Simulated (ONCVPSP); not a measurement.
## LDA (Perdew-Wang 92) ONCV dataset for silver, scalar-relativistic all-electron reference.

ONCVPSP 4.0.1 was run on this input:

```
# ATOM AND REFERENCE CONFIGURATION
# atsym  z   nc   nv     iexc    psfile
  Ag 47.00    8    1  -001012      upf
#
#   n    l    f
    1    0    2.00
    2    0    2.00
    2    1    6.00
    3    0    2.00
    3    1    6.00
    3    2   10.00
    4    0    2.00
    4    1    6.00
    4    2   10.00
#
# PSEUDOPOTENTIAL AND OPTIMIZATION
# lmax
    2
#
#   l,   rc,      ep,       ncon, nbas, qcut
    0    1.40    0.24    4    7    4.00
    1    1.35    0.34    4    8    6.70
    2    1.40    0.00    4    8   11.40
#
# LOCAL POTENTIAL
# lloc, lpopt,  rc(5),   dvloc0
    4    5    1.25    2.00
#
# VANDERBILT-KLEINMAN-BYLANDER PROJECTORs
# l, nproj, debl
    0    3    0.80
    1    2    0.50
    2    2    3.90
#
# MODEL CORE CHARGE
# icmod, fcfact, rcfact
    1    0.75    0.00
#
# LOG DERIVATIVE ANALYSIS
# epsh1, epsh2, depsh
   -2.00    5.00    0.02
#
# OUTPUT GRID
# rlmax, drl
    6.00    0.01
#
# TEST CONFIGURATIONS
# ncnf
    4
# nvcnf
#   n    l    f
    2
    4    2   10.00
    5    0    1.00
#
    1
    4    2    9.00
#
    1
    4    2    8.00
#
    2
    4    2    9.00
    5    0    1.00
#
```

Command:

```bash
oncvpsp.x < Ag.dat > Ag.out
```

Resulting log (shortened: citation, most of the input echo, consistency checks and plot data are left out):

```
ONCVPSP  (Optimized Norm-Conservinng Vanderbilt PSeudopotential)
scalar-relativistic version 4.0.1

#   n    l    f        energy (Ha)
    1    0    2.00    -9.3002389E+02
    2    0    2.00    -1.3722102E+02
    2    1    6.00    -1.2319571E+02
    3    0    2.00    -2.5384635E+01
    3    1    6.00    -2.0777804E+01
    3    2   10.00    -1.3489339E+01
    4    0    2.00    -3.7986424E+00
    4    1    6.00    -2.4616962E+00
    4    2   10.00    -5.8504281E-01

Reference configufation results
  iterations    20
  all-electron total energy (Ha)   -5.31083690D+03

Begin loop to  construct optimized pseudo wave functions
and semi-local pseudopoentials for all angular momenta

   Wellstate for l =  0  n =  6
     eigenvalue =   0.2400
     asymptotic potential =   0.7400
     half-point radius =  5.3613

   Wellstate for l =  0  n =  6
     eigenvalue =   1.0400
     asymptotic potential =   1.5400
     half-point radius =  3.2185

   Wellstate for l =  0  n =  7
     eigenvalue =   1.8400
     asymptotic potential =   2.3400
     half-point radius =  4.0212

Calculating optimized projector #   1

 for l=   0

    Fraction of norm inside rc  0.032116
    Optimizing pswf for qcut=   4.00 a_B^-1,  ecut=   7.99 Ha

optimize: ERROR ps0norm > uunorm, code will stop
```

The run stopped because the continuity conditions at rc already need more norm inside rc than the all-electron wave has, so norm conservation cannot be met.

The run took about 0.35 s on one core of a shared server CPU.
